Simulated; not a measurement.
At II, configuration [Xe] 4f14 5d10 6s1 6p5 (not the ground configuration).

Method: Dirac Kohn-Sham, PBEsol, spin-unpolarised, spherical densities, finite nucleus; open shells fill j = l - 1/2 first; Fermi nuclear charge, rms radius 5.5391 fm; computed with a radial shooting solver on a logarithmic mesh with Libxc functionals.

Energy parts (eV):
total: -623487.14
kinetic: 734968.14
electron-nucleus: -1584768.27
Hartree: 237448.14
exchange-correlation: -11135.16

Orbitals (lengths in bohr, moments of r in powers of bohr; r(max) is where P^2 peaks; r(90%) holds 90 % of the orbital's charge):
| orbital | occ. | eigenvalue (eV) | r(max) | <r> | r(90%) |
|---|---|---|---|---|---|
| 1s1/2 | 2 | -95649.76 | 0.009304 | 0.01530 | 0.0281 |
| 2s1/2 | 2 | -17334.29 | 0.05458 | 0.06361 | 0.100 |
| 2p1/2 | 2 | -16680.81 | 0.03965 | 0.05197 | 0.0872 |
| 2p3/2 | 4 | -14082.49 | 0.04771 | 0.06126 | 0.0995 |
| 3s1/2 | 2 | -4236.405 | 0.1536 | 0.1654 | 0.244 |
| 3p1/2 | 2 | -3938.079 | 0.1428 | 0.1560 | 0.235 |
| 3p3/2 | 4 | -3352.415 | 0.1590 | 0.1729 | 0.259 |
| 3d3/2 | 4 | -2862.809 | 0.1231 | 0.1498 | 0.233 |
| 3d5/2 | 6 | -2739.595 | 0.1275 | 0.1549 | 0.240 |
| 4s1/2 | 2 | -1005.110 | 0.3441 | 0.3633 | 0.521 |
| 4p1/2 | 2 | -873.8424 | 0.3409 | 0.3633 | 0.527 |
| 4p3/2 | 4 | -727.4848 | 0.3734 | 0.3984 | 0.577 |
| 4d3/2 | 4 | -513.7362 | 0.3632 | 0.4001 | 0.595 |
| 4d5/2 | 6 | -486.4363 | 0.3729 | 0.4111 | 0.611 |
| 4f5/2 | 6 | -207.7989 | 0.3252 | 0.4149 | 0.653 |
| 4f7/2 | 8 | -201.3031 | 0.3297 | 0.4208 | 0.662 |
| 5s1/2 | 2 | -195.9953 | 0.7371 | 0.7893 | 1.12 |
| 5p1/2 | 2 | -148.9761 | 0.7673 | 0.8343 | 1.20 |
| 5p3/2 | 4 | -119.0536 | 0.8419 | 0.9199 | 1.32 |
| 5d3/2 | 4 | -51.9932 | 0.9495 | 1.099 | 1.63 |
| 5d5/2 | 6 | -48.0437 | 0.9774 | 1.135 | 1.69 |
| 6s1/2 | 1 | -28.5810 | 1.700 | 1.912 | 2.75 |
| 6p1/2 | 2 | -17.6364 | 1.937 | 2.242 | 3.28 |
| 6p3/2 | 3 | -14.1404 | 2.178 | 2.527 | 3.70 |

The highest occupied level is 6p3/2 at -14.140 eV. The density falls to 0.001 e/bohr^3 at r = 4.35 bohr.

Run time: the calculation behind this took 0.18 s (wall time) on one thread (processor not recorded).
